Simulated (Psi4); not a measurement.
C4H10Be, charge -2, singlet, geometry from GFN2-xTB of the parent state (such geometries of metal compounds can be far from the true shape) (a state made from the parent by changing its charge) (a gas-phase anion, which may not be bound at this level).

Here is a job for Psi4.
```
memory 2 GB

molecule {
-2 1
Be    0.88495218    0.42830483   -0.38015508
C     1.39662151   -0.60768527    1.05205713
C     0.95147789   -1.93514229    0.46554251
H     0.82845398   -0.44311119    1.98329159
H     2.44841924   -0.71955583    1.38032029
H     1.51302885   -2.15105337   -0.45002473
H    -0.10018075   -1.88438454    0.18991389
H     1.07323820   -2.81030499    1.13446827
C    -0.98415472    0.55670125   -0.46277029
C    -1.58167665    1.89074909   -0.90050341
H    -1.39939613    0.33177120    0.53383697
H    -1.41619321   -0.22157419   -1.12140351
H    -1.25836344    2.14055156   -1.91569281
H    -1.23494686    2.69569103   -0.24647054
H    -2.68747680    1.92101417   -0.89357480
}

set {
  basis sto-3g
}

energy('pbe0')
print_variables()
```

Task: What is the computed total energy (PBE0/STO-3G run with Psi4)?

Result: -170.2675 Eh

Task: What is the computed nuclear repulsion energy (PBE0/STO-3G)?

Result: 142.7821 Eh

Task: Estimate the number of basis functions that PBE0/STO-3G returns for this input.

Result: 35

A gas-phase anion may not be bound at this level; its values then depend on the basis.
